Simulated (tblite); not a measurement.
All values are computed: GFN2-xTB (tblite) harmonic vibrations without scaling, gas phase. The method is semi-empirical: single wavenumbers can be off by several per cent or more. Modes of hydrogen on silicon can be 10 to 20 % off. One conformer each. Thermal functions are those of the rigid rotor and harmonic oscillator, without mixing of conformers.

Task: Order these by their zero-point energy, highest first (kJ/mol).
A. `CC(=O)[C@@H]1C[C@]1([SiH3])OC=O`
B. `COC[SiH2]S[SiH3]`
C. `C=C(C)O[SiH-]CC(F)(F)F`
D. `CO[C@@H]1[C@H]([SiH3])[C@@H]1S(C)(=O)=O`
E. `CS[SiH2]C([SiH3])([SiH3])C=O`
F. `CCP1(=S)CC[SiH2]CC1`
G. `C=C[Si-](C#N)c1ccco1`

Result: F (508.6), D (425.8), A (380.4), E (338.9), C (315.1), B (293.8), G (282.0).

```json
{"SMILES": "CCP1(=S)CC[SiH2]CC1", "atoms": "24", "mass (u)": "178.04", "symmetry number": "1", "modes under 300 cm⁻¹": "10", "ZPE (kJ/mol)": "508.6", "S translation (J/(mol K))": "173.5", "S rotation": "127.4", "S vibration": "151.0", "S": "451.8", "Cp": "202.4"}
{"SMILES": "CO[C@@H]1[C@H]([SiH3])[C@@H]1S(C)(=O)=O", "atoms": "22", "mass (u)": "180.03", "symmetry number": "1", "modes under 300 cm⁻¹": "10", "ZPE (kJ/mol)": "425.8", "S translation (J/(mol K))": "173.6", "S rotation": "126.6", "S vibration": "159.5", "S": "459.6", "Cp": "205.3"}
{"SMILES": "CC(=O)[C@@H]1C[C@]1([SiH3])OC=O", "atoms": "20", "mass (u)": "158.04", "symmetry number": "1", "modes under 300 cm⁻¹": "8", "ZPE (kJ/mol)": "380.4", "S translation (J/(mol K))": "172.0", "S rotation": "125.7", "S vibration": "150.6", "S": "448.4", "Cp": "185.4"}
{"SMILES": "CS[SiH2]C([SiH3])([SiH3])C=O", "atoms": "20", "mass (u)": "179.99", "symmetry number": "1", "modes under 300 cm⁻¹": "12", "ZPE (kJ/mol)": "338.9", "S translation (J/(mol K))": "173.6", "S rotation": "128.8", "S vibration": "203.9", "S": "506.4", "Cp": "220.7"}
{"SMILES": "C=C(C)O[SiH-]CC(F)(F)F", "atoms": "18", "mass (u)": "169.03", "symmetry number": "1", "modes under 300 cm⁻¹": "8", "ZPE (kJ/mol)": "315.1", "S translation (J/(mol K))": "172.8", "S rotation": "128.3", "S vibration": "169.1", "S": "470.3", "Cp": "187.6"}
{"SMILES": "COC[SiH2]S[SiH3]", "atoms": "16", "mass (u)": "138.00", "symmetry number": "1", "modes under 300 cm⁻¹": "7", "ZPE (kJ/mol)": "293.8", "S translation (J/(mol K))": "170.3", "S rotation": "121.4", "S vibration": "126.6", "S": "418.3", "Cp": "160.9"}
{"SMILES": "C=C[Si-](C#N)c1ccco1", "atoms": "16", "mass (u)": "148.02", "symmetry number": "1", "modes under 300 cm⁻¹": "7", "ZPE (kJ/mol)": "282.0", "S translation (J/(mol K))": "171.2", "S rotation": "126.4", "S vibration": "135.6", "S": "433.2", "Cp": "163.7"}
```

Entropies and Cp are for 298.15 K and 1 bar.

Timing: 5 of the runs behind this (GFN2-xTB harmonic vibrations; inputs of 16 to 22 atoms) took 0.74 to 2.1 s of wall time each (median 1.5 s), on one thread of various AMD EPYC, Arm Neoverse and Intel Xeon processors. The hosts were shared with other jobs, which can slow a run.
